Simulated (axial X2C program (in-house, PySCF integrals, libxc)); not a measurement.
## AtSe: from the spin-free to the two-component result

All values were computed with an in-house relativistic program for diatomic molecules. Spin-free means the one-electron spin-free X2C Hamiltonian; two-component (2c) means X2C with spin–orbit coupling and atomic mean-field two-electron Coulomb and Gaunt terms, so the difference of the two also holds small scalar two-electron terms. Basis: At dyall-cv3z [12s14p10d5f1g], Se dyall-cv3z [8s9p6d4f1g] (cores contracted in-house); Gaussian nuclei, density fitting, unrestricted open shells. Masses: At 209.987 u, Se 79.917 u.

Spin-free state: M_S = 1/2, Λ = 1 (beyond evenly filled blocks: π+α, π+β, π-α); fragments At + Se.

```csv
level,Re (Å),ωe (cm⁻¹),De (eV),μ (D)
PBE0,2.527,248.5,2.137,-1.06
r2SCAN,2.533,246.9,2.093,-1.35
```

Dipoles are positive if Se is the positive end.

(1) Within this multiplet, which Ω should lie lowest by the rule for regular and inverted multiplets?

Two-component determinant lowest at the distance of the search:

Ω = 3/2 (⟨Sz⟩ = 0.51, ⟨Lz⟩ = 0.99 at PBE0); fragments At + Se.

```tsv
level	Re (Å)	ωe (cm⁻¹)	De (eV)	μ (D)
PBE0	2.547	236.0	1.808	-2.04
r2SCAN	2.554	235.3	n/a	-2.30
```

(2) From the two tables, how do the constants change at the PBE0 level (2c against spin-free)?

Occupations by symmetry block were frozen at the best pattern of an incomplete PBE0 search. Dissociation energies refer to the lowest single-determinant-based atoms at the same level and basis. De is not given where an atomic determinant may have missed its ground term or J level, or where the truncated virtual space spoils (T). Density functionals use the spin component along the axis (collinear). The functionals have no current-density term, which raises determinants with orbital currents, atoms included.

Answers

(1) The open π shell holds three electrons, one hole, so the multiplet is inverted: Ω = Λ + 1/2 = 3/2. The PBE0 2c search agrees.

(2) At the PBE0 level Re goes up by 0.020 Å and ωe goes down by 12.5 cm⁻¹; De changes by -0.329 eV.

Cost: 4 timed runs behind this (inputs of 2 atoms) took 5.5 to 10 s of wall time each, on one thread of Arm Neoverse V2. The hosts were shared with other jobs, which can slow a run.
